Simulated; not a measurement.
All-electron atom: the dubnium ion Db14+ in [Rn] 5f5.

Method: scalar-relativistic Kohn-Sham, PBE, spin-polarised, spherical densities, point nucleus; open shells are filled with parallel spins first (spin-orbit coupling, left out, can overturn this in heavy ions); computed with a radial shooting solver on a logarithmic mesh with Libxc functionals.

Energy parts (hartree):
part                        energy
total                  -39455.8445
kinetic                 50171.5012
electron-nucleus      -102355.9465
Hartree                 13320.0685
exchange-correlation     -591.4678

Orbitals (lengths in bohr, moments of r in powers of bohr; r(90%) holds 90 % of the orbital's charge):
| orbital | occ. | eigenvalue (hartree) | r(90%) |
|---|---|---|---|
| 1s down | 1 | -5978.189 | 0.0208 |
| 1s up | 1 | -5978.189 | 0.0208 |
| 2s up | 1 | -1188.813 | 0.0728 |
| 2s down | 1 | -1188.811 | 0.0728 |
| 2p up | 3 | -929.7929 | 0.0743 |
| 2p down | 3 | -929.7907 | 0.0743 |
| 3s up | 1 | -320.7284 | 0.177 |
| 3s down | 1 | -320.6800 | 0.177 |
| 3p up | 3 | -250.9907 | 0.192 |
| 3p down | 3 | -250.9376 | 0.192 |
| 3d up | 5 | -203.5691 | 0.181 |
| 3d down | 5 | -203.5265 | 0.181 |
| 4s up | 1 | -95.97793 | 0.366 |
| 4s down | 1 | -95.94777 | 0.366 |
| 4p up | 3 | -73.35359 | 0.408 |
| 4p down | 3 | -73.32898 | 0.408 |
| 4d up | 5 | -55.27163 | 0.430 |
| 4d down | 5 | -55.24317 | 0.430 |
| 4f up | 7 | -37.64205 | 0.427 |
| 4f down | 7 | -37.59596 | 0.426 |
| 5s up | 1 | -31.18063 | 0.716 |
| 5s down | 1 | -31.04159 | 0.715 |
| 5p up | 3 | -23.68822 | 0.817 |
| 5p down | 3 | -23.51745 | 0.816 |
| 5d up | 5 | -17.12937 | 0.927 |
| 5d down | 5 | -16.94620 | 0.928 |
| 6s up | 1 | -12.29583 | 1.36 |
| 6s down | 1 | -12.17313 | 1.37 |
| 5f up | 5 | -10.86791 | 1.11 |
| 5f down | 0 | -10.69047 | 1.12 |
| 6p up | 3 | -9.84316 | 1.57 |
| 6p down | 3 | -9.75925 | 1.58 |

The highest occupied level is 6p down at -265.56 eV. The configuration is held as typed, so some empty levels lie below it. For comparison, the ionisation energy in NIST's Atomic Spectra Database is 307 eV (theoretical). In exact Kohn-Sham theory the highest level is minus the ionisation energy, but local and semilocal functionals leave it too shallow, through self-interaction and a potential that decays too fast; potentials with the right tail come closer. Spin moment in Bohr magnetons: 5. Summed over all electrons, <r^2> = 24.78 bohr^2, which gives a Langevin (diamagnetic) susceptibility term of -19.6 x 10^-6 cm^3/mol.

Run time: the run behind this took 0.2 s of wall time on one thread (processor not recorded).
